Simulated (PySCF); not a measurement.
Compound: C₅H₉NO₂.
SMILES with atom numbers: `[O:1]=[N+:2]([O-:3])[CH:4]1[CH2:5][CH2:6][CH2:7][CH2:8]1` (hydrogens: H9 on C4; H10, H11 on C5; H12, H13 on C6; H14, H15 on C7; H16, H17 on C8)
Bond orders are those of one Lewis drawing.

Computed by this run: PBE0-D3(BJ)/def2-SVP geometry optimisation, gas phase in PySCF; density fitting, grid level 1; the optimiser is geomeTRIC in internal coordinates, started from a GFN2-xTB structure with every atom displaced at random (about 0.01 Å).

Step 0: E = -10893.5440 eV
```
atom  x, y, z in Å  |  force x, y, z in eV/Å
O1      1.7515    1.0728   -1.2475   -0.953   1.740  -1.817
N2      1.9736    0.2926   -0.3872    0.733  -0.649   0.909
O3      3.0248   -0.2512   -0.2356    1.698  -0.986   0.362
C4      0.9236   -0.1131    0.5317   -2.194  -0.120   0.454
C5      0.0933   -1.2318   -0.1837   -0.339   0.692   0.778
C6     -1.0792   -0.4863   -0.8142   -0.167  -0.441   0.549
C7     -1.4513    0.5137    0.2648   -0.004   0.350  -0.124
C8     -0.0922    1.0305    0.7727   -0.368  -0.294   0.403
H9      1.3840   -0.4711    1.4573    0.310  -0.014  -0.180
H10    -0.2685   -1.9370    0.5846    0.077   0.060  -0.057
H11     0.6980   -1.7773   -0.8817    0.552  -0.585  -0.584
H12    -0.7385    0.0308   -1.7029    0.137   0.290  -0.558
H13    -1.9171   -1.1470   -1.0862    0.090  -0.028  -0.073
H14    -2.0985    1.3276   -0.1099    0.106  -0.097   0.098
H15    -2.0093    0.0041    1.0653    0.020  -0.015   0.095
H16    -0.1440    1.3236    1.8363    0.145  -0.055  -0.159
H17     0.2025    1.9079    0.1944    0.157   0.152  -0.097
```

Step 1: E = -10893.6940 eV
```
atom  x, y, z in Å  |  force x, y, z in eV/Å
O1      1.6368    0.9599   -1.3900    0.285  -0.189   0.417
N2      1.9798    0.3144   -0.4168   -0.156  -0.105  -0.202
O3      3.1057   -0.0632   -0.1773   -0.315   0.206  -0.105
C4      0.8896   -0.1362    0.5381    0.147   0.061  -0.183
C5      0.0748   -1.2383   -0.1639    0.280   0.057  -0.090
C6     -1.0812   -0.4896   -0.8156   -0.104  -0.052  -0.222
C7     -1.4498    0.5490    0.2409   -0.018  -0.164   0.136
C8     -0.1017    0.9985    0.8273   -0.020   0.071  -0.171
H9      1.4503   -0.4933    1.4054    0.006  -0.053   0.088
H10    -0.3016   -1.9250    0.6084   -0.011  -0.029   0.070
H11     0.7087   -1.8321   -0.8465   -0.173   0.045   0.046
H12    -0.7353    0.0083   -1.7390   -0.006  -0.051   0.130
H13    -1.9179   -1.1552   -1.0913    0.083   0.081   0.054
H14    -2.0264    1.3915   -0.1596   -0.074   0.049  -0.039
H15    -2.0672    0.0742    1.0250    0.038   0.045  -0.048
H16    -0.1509    1.2181    1.9011   -0.005   0.017   0.054
H17     0.2389    1.9077    0.3120    0.043   0.009   0.065
```

**Question.** Estimate the geometry and energy of step 2. (The exact step hangs on the optimiser's Hessian estimate; all steps are aligned on step 1, rigid shifts and turns removed.)

**Answer.** E = -10893.6962 eV, largest force 0.525 eV/Å
```
atom  x, y, z in Å  |  force x, y, z in eV/Å
O1      1.6792    0.9846   -1.3730   -0.353  -0.095   0.097
N2      1.9816    0.3077   -0.4136    0.306   0.369  -0.214
O3      3.1100   -0.0494   -0.1727   -0.061  -0.262   0.272
C4      0.8894   -0.1384    0.5313    0.127  -0.027  -0.163
C5      0.0738   -1.2380   -0.1684    0.045  -0.004   0.037
C6     -1.0887   -0.4946   -0.8156   -0.025  -0.007  -0.029
C7     -1.4524    0.5457    0.2410    0.018  -0.011   0.020
C8     -0.1001    1.0011    0.8174   -0.038   0.024  -0.056
H9      1.4444   -0.5015    1.4032   -0.024  -0.002   0.003
H10    -0.2993   -1.9209    0.6120    0.001  -0.005   0.000
H11     0.6892   -1.8378   -0.8558   -0.033  -0.001  -0.005
H12    -0.7481   -0.0008   -1.7385    0.022   0.018   0.012
H13    -1.9248   -1.1593   -1.0797    0.003   0.000   0.003
H14    -2.0386    1.3849   -0.1603   -0.007  -0.004   0.003
H15    -2.0616    0.0738    1.0300    0.007   0.006   0.001
H16    -0.1482    1.2208    1.8930    0.006   0.001   0.003
H17     0.2468    1.9108    0.3079    0.006  -0.001   0.014
```

The energy changes by -0.0022 eV. The first-order estimate −F·Δx gives -0.0235 eV and the mean of the old and new forces, exact on a quadratic surface, -0.0024 eV. The step makes an angle of 69° with the force vector and moves no atom by more than 0.052 Å.

What follows is the cost of the whole optimisation. Hardware: one thread, Arm Neoverse V1 (aarch64), shared host. Cost: 81 s wall, 0.72 GiB resident at most.
